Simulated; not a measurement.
All-electron atom: Au in [Xe] 4f14 5d10 6s1.

Calculated with a radial shooting solver on a logarithmic mesh with Libxc functionals: non-relativistic Kohn-Sham, MS2 meta-GGA, spin-unpolarised, spherical densities, point nucleus; meta-GGA in the generalised Kohn-Sham scheme; relativity is left out, which matters for an element this heavy.

Energy parts (eV):
part                       energy
total                  -486214.95
kinetic                 486094.96
electron-nucleus      -1158170.61
Hartree                 195134.93
exchange-correlation     -9274.22

Orbitals (lengths in bohr, moments of r in powers of bohr; r(max) is where P^2 peaks):
1s: occ. 2; eigenvalue (eV) -73121.10; r(max) 0.01272
2s: occ. 2; eigenvalue (eV) -12207.41; r(max) 0.06909
2p: occ. 6; eigenvalue (eV) -11729.42; r(max) 0.05364
3s: occ. 2; eigenvalue (eV) -2860.674; r(max) 0.1887
3p: occ. 6; eigenvalue (eV) -2635.682; r(max) 0.1776
3d: occ. 10; eigenvalue (eV) -2219.330; r(max) 0.1397
4s: occ. 2; eigenvalue (eV) -606.9242; r(max) 0.4210
4p: occ. 6; eigenvalue (eV) -509.4780; r(max) 0.4205
4d: occ. 10; eigenvalue (eV) -331.6069; r(max) 0.4134
4f: occ. 14; eigenvalue (eV) -94.3750; r(max) 0.3706
5s: occ. 2; eigenvalue (eV) -85.4624; r(max) 0.9369
5p: occ. 6; eigenvalue (eV) -54.8960; r(max) 0.9951
5d: occ. 10; eigenvalue (eV) -8.1408; r(max) 1.197
6s: occ. 1; eigenvalue (eV) -4.0018; r(max) 2.705

The highest occupied level is 6s at -4.002 eV. Summed over all electrons, <r^2> = 63.05 bohr^2, which gives a Langevin (diamagnetic) susceptibility term of -49.9 x 10^-6 cm^3/mol. The density falls to 0.001 e/bohr^3 at r = 4.38 bohr.

Run time: the calculation behind this took 0.15 s (wall time) on one thread (processor not recorded).
